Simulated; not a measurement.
Two members of one family (AlH3 adduct), computed with an electronic-structure code in the gas phase. The two geometries come from different levels. Binding counts from free atoms in the multiplicity of their measured ground term, without zero-point energy. The structures are stationary points that may keep the symmetry of their start.

First: Al(PF3)H3 (singlet, charge 0, PBE0-D4/def2-SVP geometry).

```xyz
8

Al   -1.217   -0.681    0.542
P     0.820    0.458   -0.374
F     0.846    0.861   -1.897
F     2.198   -0.302   -0.282
F     1.236    1.835    0.268
H    -0.576   -0.821    1.999
H    -1.133   -1.905   -0.478
H    -2.174    0.555    0.221
```

```tsv
level	HOMO (eV)	LUMO (eV)	gap (eV)	binding per atom (eV)
PBE-D4/def2-SVP	-7.22	-1.75	5.47	3.16
r2SCAN-D4/def2-TZVP	-7.59	-1.92	5.67	3.18
r2SCANh-D4/def2-TZVP	-8.05	-1.59	6.46	3.14
B3LYP-D4/6-31G	-8.64	-1.34	7.30	2.47
PBE0-D4/def2-SVP	-8.54	-0.91	7.63	3.02
```

Second: Al(NCMe)H3 (singlet, charge 0, r2SCAN-D4/def2-SVP geometry).

```xyz
10

Al   -1.374    0.872   -1.767
N    -0.224    0.142   -0.275
C     0.441   -0.279    0.575
C     1.271   -0.806    1.632
H     0.766   -0.680    2.602
H     2.232   -0.271    1.654
H     1.459   -1.876    1.461
H    -0.435    0.513   -3.016
H    -1.448    2.409   -1.316
H    -2.687   -0.024   -1.549
```

Question: Estimate the same table for the second.

Answer: 
| level | HOMO (eV) | LUMO (eV) | gap (eV) | binding per atom (eV) |
| --- | --- | --- | --- | --- |
| PBE-D4/def2-SVP | -5.89 | -1.90 | 3.99 | 3.78 |
| r2SCAN-D4/def2-TZVP | -6.21 | -1.77 | 4.44 | 3.68 |
| r2SCANh-D4/def2-TZVP | -6.65 | -1.39 | 5.26 | 3.66 |
| B3LYP-D4/6-31G | -6.96 | -0.95 | 6.01 | 3.56 |
| PBE0-D4/def2-SVP | -7.10 | -0.89 | 6.21 | 3.71 |

Time and hardware: 17 timed runs behind this (inputs of 8 to 10 atoms) needed 0.85 to 20 s of wall time each (median 3.7 s), on 4 threads of Arm Neoverse N1 or Intel Xeon at 2.5 GHz. For example: PBE-D4/def2-SVP single point (2 runs, 8 to 10 atoms), 0.9 to 1 s each; PBE0-D4/def2-SVP relaxation (8 atoms), 15 s. Launch command: `dft run in.yaml --threads 4 --pin off --events-out ev --progress --plain --max-ram 3916MiB`. This isn't a like-for-like benchmark. The hosts were shared with other jobs. The program was a development build.
